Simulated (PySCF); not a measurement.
# C$_{2}$H$_{4}$N, SMILES `C=C[NH+]` (charge 1, multiplicity 3)

Level of theory: PySCF with PBE0-D3(BJ)/def2-TZVP.

The highest occupied spin orbital is -14.31 eV, the total energy comes out as -132.8446 Ha and the cost is roughly 40 core-seconds.

Bond lengths (Å): C1–C2 1.407, C1–H4 1.083, C1–H5 1.083, C2–N3 1.268, C2–H6 1.097, N3–H7 1.017. Bond angles (°): C2–C1–H4 118.4, C2–C1–H5 121.4, H4–C1–H5 120.2, C1–C2–N3 124.0, C1–C2–H6 120.5, N3–C2–H6 115.4, C2–N3–H7 152.4.
Charge +1, spin multiplicity 3.
